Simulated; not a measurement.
H3O (SMILES [OH3+]), charge +1, singlet, at a GFN2-xTB geometry.

Input for the program:
Input:
```yaml
crystal:
  periodic: [false, false, false]
  atoms:
    - {symbol: O, position_ang: [-0.00167239, -0.00130373, 0.07756824]}
    - {symbol: H, position_ang: [-0.56475946, -0.74616725, -0.23172079]}
    - {symbol: H, position_ang: [-0.36026076, 0.87153693, -0.20012221]}
    - {symbol: H, position_ang: [0.93839937, -0.11493987, -0.18870292]}
basis:
  gaussian:
    orbitals: cc-pVDZ
hamiltonian:
  xc: cam_b3lyp
total_charge: 1
```

### Question
What number of basis functions does the program with CAM-B3LYP/cc-pVDZ give?

### Answer
29

### Question
What is the computed total energy (CAM-B3LYP/cc-pVDZ)?

### Answer
-76.6757 Eh
